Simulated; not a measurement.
Results of a calculation; reference values are marked as such.
Q: The table gives one normalised radial function P(r) = r R(r) (large component) of Ts in [Rn] 5f14 6d10 7s2 7p5 (r in bohr). Level of theory: Dirac Kohn-Sham, PBEsol, spin-unpolarised, spherical densities, finite nucleus; open shells are shared between the two j in proportion to 2j + 1; Fermi nuclear charge, rms radius 6.13 fm (estimated from 0.836 A^(1/3) + 0.57 fm) (a radial shooting solver on a logarithmic mesh with Libxc functionals).

r	P
0.001546	0.0880
0.002129	0.0927
0.002932	0.0922
0.004037	0.0830
0.00556	0.0614
0.007656	0.0246
0.01054	-0.0267
0.01452	-0.0837
0.02	-0.1241
0.02754	-0.1143
0.03792	-0.0289
0.05222	0.1057
0.0725	0.1767
0.09984	0.0528
0.1375	-0.1841
0.1893	-0.1933
0.2607	0.1482
0.3591	0.3112
0.4945	-0.1133
0.681	-0.4748
0.9378	-0.0670
1.291	0.6485
1.779	0.8714
2.449	0.5804
3.373	0.2268
4.645	0.0501
6.397	0.0055
8.809	0.0002

Which n and l does it have? It may be an empty orbital.

A: n = 7, l = 0: the number of nodes gives n - l - 1 = 6, the rise at small r points to l (this Dirac orbital starts outside the nucleus as r^gamma with gamma = sqrt((l + 1)^2 - (Z/c)^2) = 0.52; the j = 1/2 orbital of l + 1 starts with the same power, but with a smaller coefficient, and then steepens), and the extent must fit the shell. The curve is that of 7s1/2. 7s1/2: eigenvalue -23.969 eV, 6 radial nodes at r = 0.00901, 0.0408, 0.107, 0.231, 0.464, 0.966 bohr, <r> = 1.89 bohr, 90 % of the charge inside 2.70 bohr.

The run behind this needed 0.29 s of wall time on one thread (processor not recorded).
